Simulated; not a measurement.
Hs I, configuration [Hg] 5f14 6p5.5 6d6 7s2 6f0.5 (fractional occupations, a model configuration). Calculated with a radial shooting solver on a logarithmic mesh with Libxc functionals: Dirac Kohn-Sham, PBE, spin-unpolarised, spherical densities, finite nucleus; open shells fill j = l - 1/2 first; Fermi nuclear charge, rms radius 5.97 fm (estimated from 0.836 A^(1/3) + 0.57 fm).

Normalised radial functions P(r) = r R(r) (large component), r in bohr:

r            7s1/2    6d3/2    6d5/2
0.0006835   0.0361   0.0000   0.0000
0.001004    0.0438   0.0001   0.0000
0.001462    0.0515   0.0001   0.0000
0.002146    0.0584   0.0003   0.0001
0.00315     0.0620   0.0007   0.0003
0.004625    0.0586   0.0017   0.0008
0.006736    0.0438   0.0040   0.0021
0.00989     0.0126   0.0094   0.0056
0.01452    -0.0334   0.0216   0.0145
0.02132    -0.0777   0.0471   0.0348
0.0313     -0.0831   0.0929   0.0742
0.04558    -0.0150   0.1535   0.1312
0.06692     0.0964   0.1898   0.1756
0.09825     0.1006   0.1115   0.1229
0.1442     -0.0799  -0.1129  -0.0764
0.2101     -0.1533  -0.2574  -0.2387
0.3084      0.1148  -0.0156  -0.0550
0.4528      0.1916   0.3600   0.3149
0.6648     -0.2216   0.1821   0.2201
0.9761     -0.2869  -0.4451  -0.3494
1.422       0.2582  -0.7994  -0.7407
2.087       0.6922  -0.6770  -0.6914
3.064       0.5886  -0.3573  -0.4066
4.499       0.2529  -0.1169  -0.1536
6.552       0.0542  -0.0216  -0.0346
9.619       0.0042  -0.0016  -0.0034
14.12       0.0001  0.0000  -0.0001
20.73       0.0000  0.0000  0.0000
30.44       0.0000  0.0000  0.0000
44.34       0.0000  0.0000  0.0000
65.09       0.0000   0.0000  0.0000

7s1/2: eigenvalue -11.002 eV, 6 radial nodes at r = 0.0111, 0.0480, 0.125, 0.270, 0.552, 1.22 bohr, <r> = 2.69 bohr, 90 % of the charge inside 3.92 bohr. 6d3/2: eigenvalue -10.273 eV, 3 radial nodes at r = 0.121, 0.313, 0.750 bohr, <r> = 1.92 bohr, 90 % of the charge inside 2.94 bohr. 6d5/2: eigenvalue -8.225 eV, 3 radial nodes at r = 0.127, 0.326, 0.783 bohr, <r> = 2.08 bohr, 90 % of the charge inside 3.21 bohr.

Empty levels of this run are not shown, since the potential may be unsettled where no density lies.

Timing: the calculation behind this took 0.68 s on one thread (processor not recorded).
